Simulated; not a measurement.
Results of a calculation; reference values are marked as such.
Species: the technetium ion Tc2+. Configuration: [Ar] 3d10 4s2 4p5.75 4d5 5p0.25 (fractional occupations, a model configuration).

Code: a radial shooting solver on a logarithmic mesh with Libxc functionals. Model: scalar-relativistic Kohn-Sham, PBEsol, spin-polarised, spherical densities, finite nucleus; open shells are filled with parallel spins first (spin-orbit coupling, left out, can overturn this in heavy ions); Fermi nuclear charge, rms radius 4.4112 fm.

Energy parts (eV):
| part | energy |
|---|---|
| total | -116523.989 |
| kinetic | 120308.361 |
| electron-nucleus | -280164.535 |
| Hartree | 46751.913 |
| exchange-correlation | -3419.728 |

Orbitals (lengths in bohr, moments of r in powers of bohr):
| orbital | occ. | eigenvalue (eV) | <r^2> |
|---|---|---|---|
| 1s up | 1 | -20873.46 | 0.001588 |
| 1s down | 1 | -20873.41 | 0.001588 |
| 2s up | 1 | -2993.863 | 0.02640 |
| 2s down | 1 | -2993.160 | 0.02640 |
| 2p up | 3 | -2681.946 | 0.02078 |
| 2p down | 3 | -2681.389 | 0.02077 |
| 3s up | 1 | -536.1200 | 0.1979 |
| 3s down | 1 | -535.6765 | 0.1978 |
| 3p up | 3 | -433.7777 | 0.2020 |
| 3p down | 3 | -433.2796 | 0.2017 |
| 3d up | 5 | -268.0492 | 0.1913 |
| 3d down | 5 | -267.3354 | 0.1909 |
| 4s up | 1 | -92.5420 | 1.267 |
| 4s down | 1 | -88.8764 | 1.252 |
| 4p up | 3 | -64.5451 | 1.563 |
| 4p down | 2.75 | -60.6203 | 1.547 |
| 4d up | 5 | -25.2053 | 2.950 |
| 4d down | 0 | -21.1126 | 3.076 |
| 5p up | 0.25 | -14.0666 | 12.26 |

The highest occupied level is 5p up at -14.067 eV. The configuration is held as typed, so some empty levels lie below it. The electron density at the nucleus is 1.021e+05 e/bohr^3 (large components only). The density falls to 0.001 e/bohr^3 at r = 3.68 bohr. Summed over all electrons, <r^2> = 32.98 bohr^2, which gives a Langevin (diamagnetic) susceptibility term of -26.1 x 10^-6 cm^3/mol. Spin moment in Bohr magnetons: 5.5.

The calculation behind this took 0.17 s of wall time on one thread of Arm Neoverse V2. The host was shared, so the time is rough.
